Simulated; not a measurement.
Reactions of BGeH7Si (`B[SiH2][GeH3]`).

Isolated molecules relaxed with PBE0-D4/def2-TZVP; ΔE leaves out vibrations. CCSD(T)/CBS is the MP2 limit (def2-TZVPP, def2-QZVPP) plus CCSD(T) − MP2 in def2-TZVPP, frozen cores. This one scheme is used for every species. DFT in def2-TZVPP. def2 core potentials past Kr. For Br, Ge, Sn outer-core shells are correlated without core-valence functions, which leaves a few kJ/mol of doubt a bond. Scalar relativity is left out up to krypton. One conformer a species, not always the lowest.

| reaction | PBE0-D4 (kcal/mol) | r2SCAN-D4 (kcal/mol) |
| --- | --- | --- |
| `B[SiH2][GeH3]` + H₂O → `B[SiH2]O` + GeH₄ | -9.6 | -12.0 |
| `B[SiH2][GeH3]` + `N[SiH3]` → `B[SiH2]N[SiH3]` + GeH₄ | -3.6 | -4.6 |
| `B[SiH2][GeH3]` + `CB(N)Cl` → `N[SiH2][GeH3]` + `BB(C)Cl` | 23.6 | 23.0 |
| `B[SiH2][GeH3]` + `O=C(S)[NH][GeH3]` → `BNC(=O)S` + `[GeH3][SiH2][GeH3]` | -34.2 | -33.7 |
| `B[SiH2][GeH3]` + `C=C=C[SiH3]` → `C=C=[CH][GeH3]` + `B[SiH2][SiH3]` | 6.6 | 7.1 |
| `B[SiH2][GeH3]` + `CC(=O)O` → `BOC(C)=O` + `[SiH3][GeH3]` | -26.6 | -27.8 |
| `B[SiH2][GeH3]` + `C#CO[SiH2]Br` → `BO[SiH2]Br` + `C#C[SiH2][GeH3]` | -63.4 | -65.7 |
| `B[SiH2][GeH3]` + `[OH][SnH2][F]` → `F[SiH2][GeH3]` + `[BH2][SnH2][OH]` | -10.5 | -10.0 |
| `B[SiH2][GeH3]` + `C[SiH](F)CS` → `B[SiH2]CS` + `C[SiH](F)[GeH3]` | 8.5 | 9.0 |
| `B[SiH2][GeH3]` + `CCO` → `BOCC` + `[SiH3][GeH3]` | -37.9 | -39.2 |

**Question.** Give the CCSD(T)/CBS values in the same order. (An estimate is asked.)

**Answer.** Computed: -12.0, -6.2, 22.1, -32.9, 6.9, -29.3, -69.5, -12.6, 7.8, -39.6 kcal/mol.

Largest T1 diagnostic: 0.016, for `BNC(=O)S`.

Wall-clock times of runs on species here (3 to 12 atoms): PBE0-D4/def2-TZVPP single point (29 runs), 0.2 to 6 s each; PBE0-D4/def2-TZVP vibrational analysis (27 runs), 0.8 s to 3.8 min each. They ran on 2 to 4 threads of various AMD EPYC, Arm Neoverse and Intel Xeon processors (where recorded). Some hosts were shared with other jobs. The program was a development build.
